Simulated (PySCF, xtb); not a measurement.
B(F)2(Cl)(OH2) (BClF₂H₂O), SMILES FB(F)Cl.O (of its parts, which are bonded in the computed structure), neutral, multiplicity 1.

Geometry optimised at B3LYP-D3(BJ)/def2-SVP.

These are IEF-PCM-ωB97X/def2-SVP in PySCF values and carry that method's errors.

The values are the electrostatic part of the solvation free energy, E(continuum) − E(gas) at the gas-phase geometry, in a cavity of scaled van der Waals radii (PySCF's table); cavitation and dispersion terms are not included. In vacuum the orbital gap is 13.48 eV. The dipole moment in vacuum is 4.94 D.

Computed values in water (ε = 78.36), N,N-dimethylformamide (ε = 37.22), 2-propanol (ε = 19.26):
```csv
solvent,ε,ΔG(elec) (kcal/mol),dipole (D),gap (eV)
water,78.36,-12.8,5.72,15.31
"N,N-dimethylformamide",37.22,-12.5,5.70,15.28
2-propanol,19.26,-12.0,5.67,15.21
```

For comparison, GFN2-xTB/ALPB(water) (xtb, at the GFN2-xTB geometry, all terms of that model) gives -16.2 kcal/mol.
